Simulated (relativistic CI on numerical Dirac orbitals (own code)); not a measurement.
# Cf²⁺: 6s photoemission

Computed with this model: Dirac-Coulomb-Breit CI, orbitals from a KLI potential per configuration, QED by a radiative potential, multiplet model of photoemission in the sudden approximation, unscaled Slater integrals; configurations [Rn] 5f10 → [Xe] 4f14 5d10 5f10 6s 6p6; 80 K; Lorentzian 2 eV and Gaussian 0.6 eV FWHM. Energies are those of the free ion, without screening or charge transfer. The energies are binding energies and can lie tens of eV above those of solids. Without intra-shell correlation the exchange splitting of an s hole comes out too large, often by half or more. S is read from ⟨S²⟩ = S(S + 1).

free ion: ground-state S = 1.84, centroid 78.72 eV. Peaks (eV, height): 77.2 (100), 81.4 (53).

Strongest unbroadened transitions for free ion:

```csv
Energy (eV),Relative strength
77.07,100.0
77.92,22.0
80.40,1.3
80.59,24.0
81.75,41.6
81.98,0.1
82.19,1.4
82.70,0.0
82.88,0.4
83.86,0.5
84.22,0.0
84.27,0.0
84.79,0.0
```
